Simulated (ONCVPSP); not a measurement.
## Debugging a pseudopotential input (neodymium, ONCVPSP 4.0.1)

Command:

```bash
oncvpsp.x < Nd.dat > Nd.out
```

Input:

```
# ATOM AND REFERENCE CONFIGURATION
# atsym  z   nc   nv     iexc    psfile
  Nd 60.00    8    5  -001012      upf
#
#   n    l    f
    1    0    2.00
    2    0    2.00
    2    1    6.00
    3    0    2.00
    3    1    6.00
    3    2   10.00
    4    0    2.00
    4    1    6.00
    4    2   10.00
    4    3    4.00
    5    0    2.00
    5    1    6.00
    6    0    1.00
#
# PSEUDOPOTENTIAL AND OPTIMIZATION
# lmax
    3
#
#   l,   rc,      ep,       ncon, nbas, qcut
    0    2.25    0.00    3    6    6.20
    1    2.55    0.00    3    8    6.10
    2    0.90    0.00    4    8   13.70
    3    1.75    0.00    3    8   10.70
#
# LOCAL POTENTIAL
# lloc, lpopt,  rc(5),   dvloc0
    5    3    0.80    1.00
#
# VANDERBILT-KLEINMAN-BYLANDER PROJECTORs
# l, nproj, debl
    0    2    3.00
    1    2    3.10
    2    2    3.90
    3    2    3.90
#
# MODEL CORE CHARGE
# icmod, fcfact, rcfact
    3    3.00    1.15
#
# LOG DERIVATIVE ANALYSIS
# epsh1, epsh2, depsh
   -6.00    5.00    0.04
#
# OUTPUT GRID
# rlmax, drl
    6.00    0.01
#
# TEST CONFIGURATIONS
# ncnf
    4
# nvcnf
#   n    l    f
    5
    4    2   10.00
    4    3    4.00
    5    0    2.00
    5    1    6.00
    6    0    2.00
#
    5
    4    2   10.00
    4    3    4.00
    5    0    2.00
    5    1    6.00
    6    0    0.00
#
    5
    4    2   10.00
    4    3    3.00
    5    0    2.00
    5    1    6.00
    6    0    0.00
#
    5
    4    2    9.00
    4    3    4.00
    5    0    2.00
    5    1    6.00
    6    0    2.00
#
```

This is an input that runs to its end, with one change: lloc set to 5. The unchanged file is no sound one. Note: ghosts flagged at negative energy: s at -305.1 eV, p at -23.0 eV; no localised positive-energy state flagged. A true bound ghost makes a file unfit for plane-wave use.

Problem. How does the run end?

Solution. The program refuses the input: "test_data: must have 0 <= lloc <= lmax or lloc == 4".

```
ONCVPSP  (Optimized Norm-Conservinng Vanderbilt PSeudopotential)
scalar-relativistic version 4.0.1

test_data: must have 0 <= lloc <= lmax or lloc == 4
ERROR: test_data found   1 ERROR; stopping
```
